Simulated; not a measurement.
Program: an electronic-structure code.

Input:

```yaml
crystal:
  periodic: [false, false, false]
  atoms:
    - { symbol: B, position_ang: [0.0, 0.0, -0.130415] }
    - { symbol: F, position_ang: [0.0, 0.0, 1.199586] }
    - { symbol: Cl, position_ang: [1.529442, 0.0, -0.975636] }
    - { symbol: Cl, position_ang: [-1.529442, 0.0, -0.975636] }
    - { symbol: F, position_ang: [0.0, 0.0, 3.602102] }
magnetization:
  spin_polarized: true
  initial_magnetization: 1
basis:
  gaussian: { orbitals: cc-pVDZ }
hamiltonian:
  xc: r2scan
neb:
  order_check: false
  images: 8
  f_tol: 0.03
  max_iterations: 8
  climbing: false
  final_atoms:
    - { symbol: B, position: [0.2127173, 0.02535989, 0.02202414] }
    - { symbol: F, position: [0.71473677, 0.14631201, 1.25334471] }
    - { symbol: Cl, position: [1.33583768, -0.04873293, -1.31510432] }
    - { symbol: Cl, position: [-1.51302383, -0.04873293, -0.20357104] }
    - { symbol: F, position: [-0.75026792, -0.07420604, 2.96330752] }
  initial_path: idpp
```

Run as:

```bash
$ dft run input.yaml --threads 4 --pin off --max-ram 5120MiB --backend cpu --events-out ev --progress --plain --runs-dir out
```

Q: Does this input run?

A: The program refused the input.

```
Error: 5 input errors — fix all and re-run
  1. invalid value for `neb.final_atoms`: atom 0 takes position alone, and under basis.gaussian position_ang alone
  2. invalid value for `neb.final_atoms`: atom 1 takes position alone, and under basis.gaussian position_ang alone
  3. invalid value for `neb.final_atoms`: atom 2 takes position alone, and under basis.gaussian position_ang alone
  4. invalid value for `neb.final_atoms`: atom 3 takes position alone, and under basis.gaussian position_ang alone
  5. invalid value for `neb.final_atoms`: atom 4 takes position alone, and under basis.gaussian position_ang alone
```

The r2SCAN/cc-pVDZ path search behind this (5 atoms in its input) lasted 0.03 s of wall time on 4 threads of Intel Xeon Platinum 8223CL (Skylake/Cascade Lake). The host was shared, so the time is rough. The program was a development build.
